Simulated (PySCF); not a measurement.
Distorted geometries of [Eu(HCS2)]2+

[Eu(HCS2)]2+ (singlet in the valence; each metal's 4f electrons, 6 of them, lie in its core potential, out of spins and levels). PySCF 2.14.0, RKS BP86, Eu lcecp-1-SVP with ECP52, S def2-SVP, C def2-SVP, H def2-SVP; non-relativistic Hamiltonian with scalar-relativistic core potentials where named; density fitting; no spin-orbit coupling. Relaxed geometry:

```xyz
5

Eu    0.0000    0.0000   -0.4910
S     1.5844    0.0000    1.5481
S    -1.5844    0.0000    1.5481
C     0.0000    0.0000    2.2425
H     0.0000    0.0000    3.3596
```

Problem. Order these distorted geometries by energy above the relaxed one, lowest first.
A.
```xyz
5

Eu    0.0739   -0.0089   -0.5622
S     1.5012   -0.0753    1.4966
S    -1.5997    0.0062    1.6335
C     0.0012    0.0220    2.2968
H     0.0233    0.0561    3.3426
```
B.
```xyz
5

Eu   -0.0169   -0.0262   -0.5240
S     1.5738    0.0815    1.6502
S    -1.6331    0.0555    1.5191
C     0.0122   -0.0440    2.2276
H     0.0640   -0.0668    3.3345
```
C.
```xyz
5

Eu    0.0072    0.0392   -0.5085
S     1.6042    0.0180    1.5353
S    -1.6161   -0.0144    1.5517
C     0.0012   -0.0131    2.2682
H     0.0034   -0.0298    3.3606
```

Solution. C (0.05 eV), B (0.18 eV), A (0.26 eV).

Problem. Which forces (eV/Å) act in the one that lies 0.18 eV up?

Solution. 
```
Eu   0.07  0.08  0.83
S    0.62 -0.14 -1.43
S    1.20 -0.27 -0.04
C   -1.21  0.54  0.30
H   -0.69 -0.20  0.33
```
Forces carry noise of the integration grid, about 0.01 to 0.03 eV/Å.

An lcecp potential fixes the number of 4f electrons, so in runs with it no electron can move into or out of that shell.

Run times: 3 timed runs behind this (inputs of 5 atoms) needed 6.8 to 43 s of wall time each, on 2 threads of Intel Xeon Platinum 8259CL (Skylake/Cascade Lake). The hosts were shared with other jobs, which can slow a run.
